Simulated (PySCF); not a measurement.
## Absolute configuration from chiroptical data

The calculation used PySCF 2.14.0, TDDFT LC-wPBE/def2-SVPD circular dichroism and optical rotation, one conformer, gas phase. Geometry: GFN2-xTB.

Values for one enantiomer of C₆H₁₀OS, R in 10⁻⁴⁰ esu² cm² (velocity form):
```tsv
λ (nm)	f	R
206	0.029	-8.4
198	0.010	-17.8
174	0.007	-25.0
170	0.082	-1.2
169	0.035	+11.5
159	0.048	+7.7
156	0.004	+2.7
152	0.035	+9.4
147	0.003	-6.8
146	0.052	+38.2
144	0.039	+8.8
140	0.009	+4.2
```

[α] at 589.3 nm: -104 deg dm⁻¹ (g/mL)⁻¹ (origin-invariant length gauge).

Question: Which structure gives these signs?
A. C[C@@H]1[C@@H]2C[C@H]1[S@](=O)C2
B. C[C@H]1[C@H]2C[C@@H]1[S@@](=O)C2

Answer: B. Its CIP labels in SMILES order are S, R, S, S; the other enantiomer gives every sign reversed.

The signs above follow by mirror symmetry from the run on the other enantiomer. Geometry of C[C@@H]1[C@@H]2C[C@H]1[S@](=O)C2 as run:
```xyz
18

C     2.106    0.029   -0.179
C     0.652    0.450   -0.066
C    -0.228   -0.371    0.901
C    -0.512   -1.335   -0.263
C    -0.297   -0.102   -1.132
S    -1.853    0.844   -0.768
O    -1.567    2.268   -0.941
C    -1.503    0.436    1.028
H     2.644    0.316    0.722
H     2.207   -1.045   -0.311
H     2.572    0.525   -1.027
H     0.599    1.534    0.062
H     0.186   -0.742    1.838
H     0.250   -2.098   -0.398
H    -1.498   -1.796   -0.294
H    -0.044   -0.148   -2.185
H    -2.338   -0.130    1.434
H    -1.386    1.374    1.565
```

Cost: the PySCF run behind this (18 atoms in its input) needed 2.6 min of wall time on one thread of Arm Neoverse V1, with a peak memory of 0.99 GiB. The host was shared with other jobs.
